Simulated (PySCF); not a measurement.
Isomers C$_{8}$H$_{9}$N:

A. `C1=CC=CC12[C@H](N=C)C2`
B. SMILES C=Cc1ccnc(C)c1
C. SMILES C=C1C[C@@H]1n1cccc1

Spectrum 1. 1H NMR (400 MHz, computed): δ 8.80 (d, 1H), 7.51 (d, 1H), 7.03 (s, 1H), 6.82 (m, 1H), 6.49 (m, 1H), 5.80 (m, 1H), 2.75 (s, 3H). 13C{1H} NMR (computed): δ 165.3 (C), 155.1 (CH), 148.7 (C), 144.4 (CH), 128.2 (CH), 123.4 (CH2), 118.3 (CH), 27.3 (CH3).

Spectrum 2. 1H NMR (400 MHz, computed): δ 7.77 (d, 1H), 7.10 (d, 1H), 6.85 (m, 1H), 6.71 (m, 1H), 6.70 (m, 1H), 6.26 (d, 1H), 3.77 (m, 1H), 2.40 (m, 1H), 2.09 (m, 1H). 13C{1H} NMR (computed): δ 152.8 (CH2), 146.1 (CH), 144.0 (CH), 137.9 (CH), 137.0 (CH), 60.4 (CH), 52.4 (C), 26.2 (CH2).

Spectrum 3. 1H NMR (400 MHz, computed): δ 6.74 (m, 2H), 6.32 (m, 2H), 6.30 (br s, 1H), 6.00 (br s, 1H), 3.91 (m, 1H), 1.65 (m, 1H), 1.60 (m, 1H). 13C{1H} NMR (computed): δ 140.1 (C), 123.5 (CH), 114.3 (CH), 113.9 (CH2), 33.1 (CH), 15.2 (CH2).

Method: shieldings: GIAO PBE0/pcSseg-1, structure optimised with GFN2-xTB, in PySCF (non-relativistic, fast rotation and ring inversion assumed for equivalent nuclei, no solvent model, a single conformation).

References, each an isolated molecule treated in the same way: 1H (σ = 31.72 ppm) and 13C (σ = 186.93 ppm) against TMS. Where no couplings were computed, multiplicities follow the n + 1 count of equivalent neighbours, and m marks all less simple cases (inequivalent or close neighbours, rings, F or P nearby). Shifts are as computed. Against solution values, carbons near 30 ppm lie about +3 ppm off and those near 130 ppm about +5 ppm. Of 1211 compounds with measured shifts, 218 miss one by over three times the rms of a fit or turn the order of signals round; such compounds aren't used in these exercises.

Q: Which spectrum belongs to which compound?

A: 1–B, 2–A, 3–C.

- Spectrum 1 (B): 8 13C signals; δC 155.1 is an aromatic CH next to a ring nitrogen; δC 144.4 is an alkene CH.
- Spectrum 2 (A): 8 13C signals; δC 146.1 is an alkene CH; δC 144.0 is an alkene CH.
- Spectrum 3 (C): 6 13C signals; δC 140.1 is a fully substituted alkene carbon; δC 113.9 is a terminal =CH2 carbon.

Run times: 3 timed runs behind this (PBE0/pcSseg-1 NMR shielding; inputs of 18 atoms) took 28 to 83 s of wall time each, on one thread of Arm Neoverse V2 or Intel Xeon at 2.5 GHz (where recorded). Some hosts were shared with other jobs.
